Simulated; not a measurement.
Values are calculated unless marked as measured or tabulated.
Q: These are the eigenvalues of the occupied orbitals of an atom or ion with whole-number occupations (eV). Level of theory: Dirac Kohn-Sham, PBE, spin-unpolarised, spherical densities, finite nucleus; Fermi nuclear charge, rms radius of each element as measured or else 0.836 A^(1/3) + 0.57 fm (a radial shooting solver on a logarithmic mesh with Libxc functionals).

1s1/2: -169256.4
2s1/2: -33642.53
2p1/2: -32702.37
2p3/2: -24311.94
3s1/2: -8896.151
3p1/2: -8444.024
3p3/2: -6436.893
3d3/2: -5727.893
3d5/2: -5365.588
4s1/2: -2474.225
4p1/2: -2256.920
4p3/2: -1695.883
4d3/2: -1356.002
4d5/2: -1261.131
4f5/2: -813.8576
4f7/2: -786.5113
5s1/2: -613.0854
5p1/2: -518.8777
5p3/2: -364.7381
5d3/2: -227.2672
5d5/2: -204.9394
6s1/2: -106.2476
6p1/2: -75.1083
5f5/2: -47.5045
6p3/2: -47.3108
5f7/2: -43.4173
7s1/2: -14.9549
6d3/2: -14.1507
6d5/2: -12.2920

Which element is it, and in what charge state? The configuration may be excited. Open shells, if any, are shared by 2j + 1.

A: Z = 107, bohrium, charge +1: Bh+ in [Rn] 5f14 6d4 7s2. The list shows which subshells hold electrons but not how many an open one holds; the 1s level, -6220.1 hartree, gives Z - s = 111.5 by -(Z - s)^2/2, which with screening and relativity narrows Z to a few neighbours, and the depths of the outer levels then fix element, charge and occupations together.

The calculation behind this took 0.21 s of wall time on one thread (processor not recorded).
